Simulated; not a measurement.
Reactions of `[SiH3]B(Cl)Cl`.

Calculated with an electronic-structure code (gas phase, PBE0-D4/def2-TZVP geometries, no zero-point term in ΔE). CCSD(T)/CBS adds triple-zeta CCSD(T) − MP2 to the extrapolated MP2 energy (def2 sets, frozen cores). This one scheme is used for every species, atoms too. DFT in def2-TZVPP. No spin–orbit coupling; open shells (•) take unrestricted orbitals. Spin–orbit coupling would lower the free atoms: a little for B, Cl, Si. def2 core potentials past Kr. For Br, I, Se outer-core shells are correlated without core-valence functions, so the limit isn't a true one: a few kJ/mol of doubt a bond, and 10 to 20 or more in all where bonds break to atoms. Scalar relativity is left out up to krypton. One conformer a species, not always the lowest.

```
                                                                    reaction  CCSD(T)/CBS(def2) (kJ/mol)
`[SiH3]B(Cl)Cl` + `[OH][Al]([Cl])[Br]` → `[SiH3][O][Al]([Cl])[Br]` + `ClBCl`                        -124
                                   `[SiH3]B(Cl)Cl` → B• + 2 Cl• + 3 H• + Si•                        2173
                                    `[SiH3]B(Cl)Cl` + HI → `ClB(Cl)I` + SiH₄                         -69
   `[SiH3]B(Cl)Cl` + `C[Se][SiH](F)Cl` → `C[Se]B(Cl)Cl` + `F[SiH]([SiH3])Cl`                         -18
               `[SiH3]B(Cl)Cl` + `C=C(O)C=N` → `C=C(O)B([SiH3])Cl` + `N=CCl`                           ?
                                `[SiH3]B(Cl)Cl` + CH₃SH → `CSB(Cl)Cl` + SiH₄                         -96
                           `[SiH3]B(Cl)Cl` + `BBO` → `OB([SiH3])Cl` + `BBCl`                         -19
       `[SiH3]B(Cl)Cl` + `N=C([SiH3])Cl` → `ClB(Cl)Cl` + `N=C([SiH3])[SiH3]`                         -96
                           `[SiH3]B(Cl)Cl` + H₂Se → `[SiH3]B(Cl)[SeH]` + HCl                           ?
                                    `[SiH3]B(Cl)Cl` → `Cl[B]Cl`• + `[SiH3]`•                           ?
```

Q: Fill in the missing values. (Best estimate.)

A: Computed: `[SiH3]B(Cl)Cl` + `C=C(O)C=N` → `C=C(O)B([SiH3])Cl` + `N=CCl`: +132.8 kJ/mol; `[SiH3]B(Cl)Cl` + H₂Se → `[SiH3]B(Cl)[SeH]` + HCl: +3.2 kJ/mol; `[SiH3]B(Cl)Cl` → `Cl[B]Cl`• + `[SiH3]`•: +371.8 kJ/mol.

Largest T1 diagnostic: 0.015, for `Cl[B]Cl`•.

Wall-clock times of runs on species here (2 to 12 atoms): PBE0-D4/def2-TZVPP single point (26 runs), 0.2 to 8.6 s each; PBE0-D4/def2-TZVP relaxation (26 runs), 0.65 to 99 s each; CCSD(T)/def2-TZVPP single point (26 runs), 0.25 s to 9.1 min each; PBE0-D4/def2-TZVP vibrational analysis (24 runs), 1.5 s to 5.1 min each. They ran on 2 to 4 threads of various AMD EPYC, Arm Neoverse and Intel Xeon processors (where recorded). Some hosts were shared, and the program was a development build.
